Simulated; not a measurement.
Two structures of CH4ClGaO, singlet, reached by relaxing down either side of one saddle point (PBE0-D4/def2-TZVP). Energies are electronic, without zero-point energy. Basis: def2-TZVPP and def2-QZVPP; cores frozen in the correlated methods. Filled d shells of the heavier atoms are correlated. The def2 sets are not built for correlating such inner shells, so the correlated values are less sure here. Extrapolation: Hartree–Fock as exp(−7.88 √X), correlation as X^−2.97. First:

```
8
angstrom
Ga -0.3967 0.2484 -0.6418
C 0.7035 0.1781 0.9654
O -1.2195 -1.1057 -1.4533
H -1.0859 -1.9544 -1.0258
Cl -0.7536 2.0927 -1.6676
H 0.2606 0.8122 1.7353
H 1.6979 0.5674 0.7407
H 0.7938 -0.8388 1.3471
```

Second:

```csv
atom,x (Å),y (Å),z (Å)
Ga1,-1.0818,0.3979,-1.6686
C2,0.6301,-0.3248,0.9974
O3,-1.5337,-1.1673,-1.8939
H4,0.0963,-1.0916,0.4324
Cl5,-0.5566,2.4026,-1.4577
H6,-0.0667,0.4240,1.3771
H7,1.3824,0.1570,0.3709
H8,1.1299,-0.7977,1.8425
```

Q: Which bonds change from the first to the second?

A: CH₄ClGaO ([CH3][Ga]([OH])[Cl]) → GaClO + CH₄; bonds formed: C2–H4; bonds broken: Ga1–C2, O3–H4.

Q: Give the saddle point's structure and its height above each. (Judge from chemistry; the value comes from the calculation.)

A: By the calculation: 321.7 kJ/mol above the first and 112.7 kJ/mol above the second (CCSD(T) at an estimated basis limit (MP2 extrapolated from triple and quadruple zeta, plus CCSD(T) − MP2 in triple zeta)).
```tsv
atom	x (Å)	y (Å)	z (Å)
Ga1	-0.6981	0.3696	-1.1103
C2	0.4760	-0.1825	0.7396
O3	-1.0602	-1.2958	-1.1763
H4	-0.2292	-0.9833	-0.0595
Cl5	-0.6121	2.4219	-1.5502
H6	-0.0289	0.5017	1.4256
H7	1.4262	0.2448	0.4100
H8	0.7262	-1.0765	1.3212
```

T1 diagnostic: at most 0.021.

Labels in which every atom is bracketed show which atoms are joined, not bond orders.

For scale, one of the runs: CCSD(T)/def2-TZVPP, 208 basis functions (an equivalent command: `dft run in.yaml --threads 4`). The run took 86 s on 4 CPU threads (shared host), with 2.8 GiB of host memory at its peak.
